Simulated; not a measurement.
Values are calculated unless marked as measured or tabulated.
Fractional charge and spin in the 6d shell of darmstadtium: the spin-up occupation runs from 4 to 5 and the spin-down occupation from 3 to 4; the fullest corner is Ds, [Rn] 5f14 7s(up 0.5, down 0.5) 6d(up 5, down 4). Level of theory: scalar-relativistic Kohn-Sham, SCAN, spin-polarised, spherical densities, finite nucleus; meta-GGA in the generalised Kohn-Sham scheme; Fermi nuclear charge, rms radius of each element as measured or else 0.836 A^(1/3) + 0.57 fm (a radial shooting solver on a logarithmic mesh with Libxc functionals). Energy (eV) above the fullest corner. The planes named below are the two flat planes that join the four corners, with an edge along up + down = one added electron.

| down \ up | 4 | 4.25 | 4.5 | 4.75 | 5 |
|---|---|---|---|---|---|
| 3 | 31.199 | 24.950 | 19.373 | 14.454 | 10.170 |
| 3.25 | 25.070 | 19.524 | 14.636 | 10.385 | 6.756 |
| 3.5 | 19.612 | 14.753 | 10.531 | 6.932 | 3.936 |
| 3.75 | 14.810 | 10.615 | 7.044 | 4.077 | 1.692 |
| 4 | 10.643 | 7.099 | 4.158 | 1.799 | 0.000 |

Corners above the fullest one (they belong to Ds+ and the next ion): (up 5, down 3) 10.170 eV, (up 4, down 4) 10.643 eV, (up 4, down 3) 31.199 eV. With half an added electron in each spin the energy lies 0.124 eV from the planes, and with half an added electron in spin up alone -1.311 eV. The planes are only a guide here: the flat-plane condition holds for ground states with one frontier orbital, while this shell is degenerate and averaged over m.

Run times: 25 timed runs behind this needed 0.23 to 2.6 s of wall time each (median 0.25 s), on one thread (processor not recorded).
